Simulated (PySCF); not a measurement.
PySCF input:

```python
from pyscf import gto, scf, dft

mol = gto.M(
    atom='''
    Ba   -0.00000000   -0.00000000   -0.30023527
    F     0.00000000    0.00000000    1.86813054
    ''',
    basis='def2-tzvpd',
    ecp='def2-tzvp',
    charge=0,
    spin=1,
    symmetry='C2v',
    verbose=4,
)

mf = scf.UHF(mol).density_fit(auxbasis='def2-universal-jkfit')
mf.conv_tol = 1e-9
mf.max_cycle = 100
mf.max_memory = 1500
mf.kernel()
if not mf.converged:
    mf = mf.newton()
    mf.kernel(mf.make_rdm1())
mf.analyze()
```

Question: Which total energy does the run end on?

Answer: -124.66722 Eh (HF/def2-TZVPD).
